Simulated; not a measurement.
The tantalum ion Ta11+, 62 electrons, occupied as [Kr] 4d10 4f13 5s2 5p1. Calculated with a radial shooting solver on a logarithmic mesh with Libxc functionals: Dirac Kohn-Sham, BP86, spin-unpolarised, spherical densities, point nucleus; open shells fill j = l - 1/2 first.

Spin-orbit splittings of the eigenvalues, e(l+1/2) - e(l-1/2), with zeta = 2 splitting/(2l+1) and mean radii in bohr:

shell,occ.,splitting (eV),zeta (eV),<r> j=l-1/2,<r> j=l+1/2
2p,6,1271,847.4,0.06486,0.07270
3p,6,273.7,182.5,0.1942,0.2087
3d,10,59.64,23.85,0.1829,0.1873
4p,6,63.39,42.26,0.4631,0.4956
4d,10,11.75,4.698,0.5121,0.5230
4f,13,2.193,0.6266,0.5821,0.5887
5p,1,12.80,8.530,1.066,1.127
5d,0,2.104,0.8417,1.283,1.302

Time and hardware: the calculation behind this needed 0.23 s of wall time on one thread (processor not recorded).
